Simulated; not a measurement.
Isoelectronic series with 23 electrons, each ion in its NIST ground configuration. Method: scalar-relativistic Kohn-Sham, PBEsol, spin-polarised, spherical densities, finite nucleus; open shells are filled with parallel spins first (spin-orbit coupling, left out, can overturn this in heavy ions); Fermi nuclear charge, rms radius of each element as measured or else 0.836 A^(1/3) + 0.57 fm; computed with a radial shooting solver on a logarithmic mesh with Libxc functionals. Total energies (hartree) and mean radii <r> (bohr) (* marks an orbital that is empty in some or all of the ions):

ion    configuration  E (hartree)  3d down*   3d up  3p down
Fm77+       [Ar] 3d5  -27895.2143    0.1173  0.1171   0.1300
Md78+       [Ar] 3d5  -28573.7481    0.1159  0.1157   0.1284
No79+       [Ar] 3d5  -29264.5008    0.1145  0.1143   0.1267
Lr80+       [Ar] 3d5  -29967.2556    0.1132  0.1129   0.1251
Rf81+       [Ar] 3d5  -30683.2649    0.1119  0.1116   0.1236
Db82+       [Ar] 3d5  -31412.3862    0.1106  0.1103   0.1220
Sg83+       [Ar] 3d5  -32154.9495    0.1093  0.1091   0.1205
Bh84+       [Ar] 3d5  -32911.3021    0.1080  0.1078   0.1191
Hs85+       [Ar] 3d5  -33682.0744    0.1068  0.1066   0.1176
Mt86+       [Ar] 3d5  -34466.1374    0.1056  0.1054   0.1162

Estimate the row of Ds87+ ([Ar] 3d5).

Answer. E (hartree) -35265.4322; 3d down* 0.1045; 3d up 0.1043; 3p down 0.1148.

Timing: 11 timed runs behind this took 0.09 to 0.1 s of wall time each (median 0.1 s), on one thread (processor not recorded).
